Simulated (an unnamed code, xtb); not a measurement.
**AlBF2H2N+: which of two structures lies lower**

We compare X, a singlet given by its coordinates, with Y, a singlet given by its coordinates. Both are isolated ions in the gas phase, relaxed with B3LYP-D3(BJ)/def2-SVP.

X (Å):

```xyz
7

Al   -1.0271    1.4154    0.2040
B    -3.2803    0.8869    0.6606
F    -4.5335    0.7994    0.9120
F    -2.7101    2.2524    0.5298
N    -2.1761    0.0641    0.4503
H    -2.1944   -0.9521    0.4665
H     0.2916    2.1705   -0.0687
```

Close contacts (Å): Al1–F4 1.91, Al1–N5 1.79, B2–F3 1.28, B2–F4 1.49, B2–N5 1.39, Al1–H7 1.54, N5–H6 1.02.

Y (Å):

```
atom    x (Å)   y (Å)    z (Å)
  Al   0.0081  3.9000  -1.1032
   B  -2.5694  3.2771  -0.3237
   F   0.9469  3.9205  -2.4317
   F   0.1060  4.2429   0.4948
   N  -1.7686  3.3153  -1.3581
   H  -2.0667  3.0400  -2.3032
   H  -3.2472  3.2631   0.6455
```

Close contacts (Å): Al1–F3 1.63, Al1–F4 1.64, Al1–N5 1.89, B2–N5 1.31, B2–H7 1.18, N5–H6 1.03.

Question: Which of the two would you expect CCSD(T)/def2-SVP + ΔMP2/def2-TZVPP electronic energies to favour?

Answer: Too close to call at this level: CCSD(T)/def2-SVP + ΔMP2/def2-TZVPP gives E(Y) − E(X) = −2.32 kJ/mol.

Level by level:

```tsv
level	geometry	E(Y) − E(X) (kJ/mol)	departure from the last row (kJ/mol)	job, with rough time for the two
B3LYP-D3(BJ)/def2-SVP	B3LYP-D3(BJ)/def2-SVP	+39.35	+41.67	optimisation, 52 s
HF/def2-SVP	B3LYP-D3(BJ)/def2-SVP	+10.82	+13.14	part of the CCSD(T) run
MP2/def2-SVP	B3LYP-D3(BJ)/def2-SVP	+25.46	+27.78	part of the CCSD(T) run
CCSD(T)/def2-SVP	B3LYP-D3(BJ)/def2-SVP	+29.14	+31.46	single point
CCSD(T)/def2-SVP + ΔMP2/def2-TZVPP	B3LYP-D3(BJ)/def2-SVP	−2.32		single point, 23 s
```

The largest departure from CCSD(T)/def2-SVP + ΔMP2/def2-TZVPP is that of B3LYP-D3(BJ)/def2-SVP, 41.67 kJ/mol. Levels run at GFN2-xTB geometries aren't shown. The last row adds to CCSD(T) the change of the MP2 difference between the two basis sets, here −31.46 kJ/mol, a large step that makes the value less sure.

With harmonic frequencies from B3LYP-D3(BJ)/def2-SVP (ideal gas, rigid rotor, one conformer each, 200 K, 1 atm): the zero-point term adds −2.72 kJ/mol; ΔH is −2.98 and ΔG −7.92 kJ/mol.

The correlated steps freeze 9 core orbitals. Codes used: unnamed code; the last row on 1 thread of Arm Neoverse V2 on a shared host.

Timing: 12 timed runs behind this (inputs of 7 atoms), on one thread of Arm Neoverse V2. The machines were shared with other jobs. The unnamed code was a development build.
